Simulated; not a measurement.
Results of a calculation; reference values are marked as such.
All-electron atom: Ra LXII in [Ar] 3d9 (the NIST ground configuration). Level of theory: scalar-relativistic Kohn-Sham, PBEsol, spin-polarised, spherical densities, finite nucleus; open shells are filled with parallel spins first (spin-orbit coupling, left out, can overturn this in heavy ions); Fermi nuclear charge, rms radius 5.7211 fm (a radial shooting solver on a logarithmic mesh with Libxc functionals).

Radial electron density D(r) = 4 pi r^2 rho(r):

r (bohr)  D(r) (e/bohr)   spin D(r)
0.001499          29.64   -0.000278
0.001676          34.10   -0.000318
0.00186           38.71   -0.000359
0.002081          44.19   -0.000408
0.002309          49.77   -0.000456
0.002582          56.28   -0.000511
0.002865          62.76   -0.000564
0.003205          70.13   -0.000623
0.003556          77.26   -0.000678
0.003977          85.10   -0.000734
0.004413          92.36   -0.000782
0.004936          99.95   -0.000822
0.005477          106.5   -0.000845
0.006127          112.9   -0.000844
0.006798          117.8   -0.000804
0.007604          121.7   -0.000693
0.008437          123.9   -0.000487
0.009437          124.6  -0.0000774
0.01047           123.7    0.000597
0.01171           121.3     0.00187
0.013             118.0     0.00389
0.01454           114.1     0.00764
0.01613           110.8      0.0135
0.01804           108.7      0.0241
0.02002           108.8      0.0404
0.02239           112.0      0.0689
0.02484           118.0       0.111
0.02779           127.4       0.182
0.03083           137.9       0.284
0.03449           149.3       0.448
0.03827           158.2       0.670
0.0428            163.5        1.01
0.0475            163.2        1.44
0.05312           156.9        2.04
0.05895           146.7        2.75
0.06593           133.8        3.66
0.07316           123.3        4.61
0.08183           116.9        5.67
0.0908            116.9        6.57
0.1016            122.4        7.32
0.1127            129.4        7.68
0.126             133.7        7.60
0.1399            130.7        7.06
0.1564            117.9        6.05
0.1736            98.08        4.84
0.1942            72.36        3.47
0.2154            48.95        2.31
0.241             28.28        1.33
0.2674            14.92       0.707
0.2991            6.434       0.311
0.3318            2.521       0.125
0.3712           0.7640      0.0393
0.4118           0.2085      0.0112
0.4606          0.04108     0.00231
0.5111         0.007206    0.000426

D(r) has 3 maxima, at r = 0.00936, 0.0449, 0.128 bohr, and minima at 0.0189, 0.0859 bohr, inside which lie 1.88, 11.11 electrons.

The run behind this took 0.15 s of wall time on one thread (processor not recorded).
